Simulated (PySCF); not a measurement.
BiF3, charge +1, doublet, geometry from GFN2-xTB (such geometries of metal compounds can be far from the true shape) (a state made from the parent by changing its charge; the spin is typed, not shown lowest) (core potentials on Bi); M062X/def2-SVP, IEF-PCM(tetrahydrofuran) run with PySCF.

PySCF was given this input:
```python
from pyscf import gto, scf, dft, solvent

mol = gto.M(
    atom='''
Bi    0.00539053   -0.00444640    0.27764679
F    -1.34126465   -1.02334661   -0.84439520
F    -0.25189486    1.67918462   -0.82226540
F     1.54344688   -0.61483229   -0.89385982
''',
    basis='def2-svp',
    ecp={'Bi': 'def2-svp'},
    charge=1,
    spin=1,
    verbose=4,
)

mf = dft.UKS(mol)
mf.xc = 'm062x'
mf = mf.PCM()
mf.with_solvent.method = 'IEF-PCM'
mf.with_solvent.eps = 7.4257
mf.with_solvent.vdw_scale = 1.1
mf.kernel()
```

What the program printed (banner, timings and long lists left out):

```
PySCF version 2.14.0

[INPUT] verbose = 4
[INPUT] num. atoms = 4
[INPUT] num. electrons = 49
[INPUT] charge = 1
[INPUT] spin (= nelec alpha-beta = 2S) = 1
[INPUT] symmetry False subgroup None
[INPUT] Mole.unit = angstrom
[INPUT] Symbol           X                Y                Z      unit          X                Y                Z       unit  Magmom
[INPUT]  1 Bi     0.005390530000  -0.004446400000   0.277646790000 AA    0.010186625366  -0.008402478240   0.524676392465 Bohr   0.0
[INPUT]  2 F     -1.341264650000  -1.023346610000  -0.844395200000 AA   -2.534622849061  -1.933844823402  -1.595675668897 Bohr   0.0
[INPUT]  3 F     -0.251894860000   1.679184620000  -0.822265400000 AA   -0.476012297586   3.173199044382  -1.553856407706 Bohr   0.0
[INPUT]  4 F      1.543446880000  -0.614832290000  -0.893859820000 AA    2.916691891014  -1.161864640639  -1.689150253553 Bohr   0.0

nuclear repulsion = 206.213354813752
number of shells = 28
number of NR pGTOs = 133
number of NR cGTOs = 68
basis = def2-svp
ecp = {'Bi': 'def2-svp'}

******** <class 'pyscf.solvent._attach_solvent.PCMUKS'> ********
method = PCMUKS
initial guess = minao
damping factor = 0
level_shift factor = 0
DIIS = <class 'pyscf.scf.diis.CDIIS'>
diis_start_cycle = 1
diis_space = 8
diis_damp = 0
SCF conv_tol = 1e-09
SCF conv_tol_grad = None
SCF max_cycles = 50
direct_scf = True
direct_scf_tol = 1e-13
number electrons alpha = 25  beta = 24
XC library pyscf.dft.libxc version 7.1.2
    S. Lehtola, C. Steigemann, M. J. T. Oliveira, and M. A. L. Marques,  SoftwareX 7, 1–5 (2018)
XC functionals = m062x
    Y. Zhao and D. G. Truhlar,  Theor. Chem. Acc. 120, 215 (2008)
    Y. Zhao and D. G. Truhlar,  Theor. Chem. Acc. 120, 215 (2008)
radial grids:
    Treutler-Ahlrichs [JCP 102, 346 (1995); DOI:10.1063/1.469408] (M4) radial grids

becke partition: Becke, JCP 88, 2547 (1988); DOI:10.1063/1.454033
pruning grids: <function nwchem_prune>
grids dens level: 3
symmetrized grids: False
atomic radii adjust function: <function treutler_atomic_radii_adjust>
small_rho_cutoff = 0
******** <class 'pyscf.solvent.pcm.PCM'> (In testing) ********

WARN: PCM is an experimental feature. It is still in testing.
Features and APIs may be changed in the future.

lebedev_order = 29 (302 grids per sphere)
eps = 7.4257
frozen = False
Set gradient conv threshold to 3.16228e-05
tot grids = 66232
PCM E_diel = -0.238889061894058
Solvent Energy = -0.238889061894058
init E= -486.975517304215

PCM E_diel = -0.105686376602666
Solvent Energy = -0.105686376602666
cycle= 1 E= -513.056153414295  delta_E= -26.1  |g|= 0.902  |ddm|= 9.05
PCM E_diel = -0.154057190198859
Solvent Energy = -0.154057190198859
cycle= 2 E= -513.315397019059  delta_E= -0.259  |g|= 0.47  |ddm|= 2.28
PCM E_diel = -0.127205151166381
Solvent Energy = -0.127205151166381
cycle= 3 E= -513.383241885122  delta_E= -0.0678  |g|= 0.182  |ddm|= 0.715
PCM E_diel = -0.135456173970596
Solvent Energy = -0.135456173970596
cycle= 4 E= -513.39500392563  delta_E= -0.0118  |g|= 0.0347  |ddm|= 0.145
PCM E_diel = -0.134628566952881
Solvent Energy = -0.134628566952881
cycle= 5 E= -513.396104301563  delta_E= -0.0011  |g|= 0.00908  |ddm|= 0.0584
PCM E_diel = -0.134946361355432
Solvent Energy = -0.134946361355432
cycle= 6 E= -513.396509320064  delta_E= -0.000405  |g|= 0.00419  |ddm|= 0.0509
PCM E_diel = -0.135140132807755
Solvent Energy = -0.135140132807755
cycle= 7 E= -513.396592732912  delta_E= -8.34e-05  |g|= 0.00297  |ddm|= 0.0222
PCM E_diel = -0.135227255102775
Solvent Energy = -0.135227255102775
cycle= 8 E= -513.396613826858  delta_E= -2.11e-05  |g|= 0.00209  |ddm|= 0.0101
PCM E_diel = -0.1353137780378
Solvent Energy = -0.1353137780378
cycle= 9 E= -513.396624337243  delta_E= -1.05e-05  |g|= 0.000489  |ddm|= 0.00946
PCM E_diel = -0.135356125678459
Solvent Energy = -0.135356125678459
cycle= 10 E= -513.396625436753  delta_E= -1.1e-06  |g|= 0.000115  |ddm|= 0.00371
PCM E_diel = -0.135361006634707
Solvent Energy = -0.135361006634707
cycle= 11 E= -513.396625488837  delta_E= -5.21e-08  |g|= 3.74e-05  |ddm|= 0.000812
PCM E_diel = -0.135361938460565
Solvent Energy = -0.135361938460565
cycle= 12 E= -513.396625493435  delta_E= -4.6e-09  |g|= 2.23e-05  |ddm|= 0.000201
PCM E_diel = -0.135361886213786
Solvent Energy = -0.135361886213786
cycle= 13 E= -513.396625494334  delta_E= -8.98e-10  |g|= 1.81e-05  |ddm|= 6e-05
PCM E_diel = -0.135361360361167
Solvent Energy = -0.135361360361167
Extra cycle  E= -513.396625494786  delta_E= -4.53e-10  |g|= 2.41e-05  |ddm|= 4.9e-05
converged SCF energy = -513.396625494786  <S^2> = 0.78049165  2S+1 = 2.0302627
```
